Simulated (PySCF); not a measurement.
# Radial density of Pu⁶⁰⁺ (plutonium, charge +60)

revPBE, [Ar] 3d10 4s2 4p4, high-spin 3P determinant. Computed with PySCF 2.14 in an uncontracted even-tempered set (17 s from 8.9 bohr⁻², ratio 2.5; 11 p from 12 bohr⁻², ratio 2.5; 8 d from 20 bohr⁻², ratio 2.5; 4 f from 58 bohr⁻², ratio 2.7; 4 g from 87 bohr⁻², ratio 2.7), with no relativity, point nucleus.

```
r (bohr)  4πr²ρ (e/bohr)  4πr²(ρα − ρβ)
0.000282          0.5678         0.0000
0.000473           1.549         0.0000
0.000796           4.126         0.0000
 0.00134           10.54         0.0000
 0.00225           25.12         0.0007
 0.00379           53.29         0.0068
 0.00637           93.29         0.0452
  0.0107           121.2         0.2418
  0.0180           114.6         0.9221
  0.0303           133.3         1.8828
  0.0510           170.3         0.6483
  0.0858           135.5         1.4861
   0.144           142.7         2.1349
   0.243           41.15         5.1982
   0.408           15.63         5.1351
   0.687          0.1241         0.0275
```

A non-relativistic calculation at this Z misses sizeable relativistic shifts. Spin-orbit coupling is strong in this species (close to jj coupling), so the high-spin LS determinant is a model state, not a physical level.
